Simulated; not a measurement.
Results of a calculation; reference values are marked as such.
Charge is removed step by step from the 4d5/2 level of U, starting from [Kr] 4d(3/2: 4, 5/2: 6) 4f14 5s2 5p6 5d10 5f3 6s2 6p6 6d1 7s2. Level of theory: Dirac Kohn-Sham, PBE, spin-unpolarised, spherical densities, point nucleus; open shells fill j = l - 1/2 first (a radial shooting solver on a logarithmic mesh with Libxc functionals).

removed (e),E - E(0) (eV),eigenvalue (eV),E minus straight line (eV)
0,0.000,-707.57,0.000
0.125,88.697,-711.59,-1.825
0.25,177.90,-715.69,-3.143
0.375,267.62,-719.84,-3.945
0.5,357.86,-724.04,-4.225
0.625,448.63,-728.30,-3.976
0.75,539.94,-732.60,-3.193
0.875,631.78,-736.94,-1.869
1,724.17,-741.33,0.000

Removing the whole electron costs 724.17 eV by Delta-SCF, against 707.57 eV from minus the eigenvalue at the starting occupation. Slater's transition state (half an electron removed) gives 724.04 eV. Integrating minus the eigenvalue over the occupation (Janak's theorem) gives 724.17 eV. The mean slope of the eigenvalue, de/dn, is 33.8 eV per electron.

Run times: 9 timed runs behind this needed 0.19 to 0.2 s of wall time each (median 0.19 s), on one thread (processor not recorded).
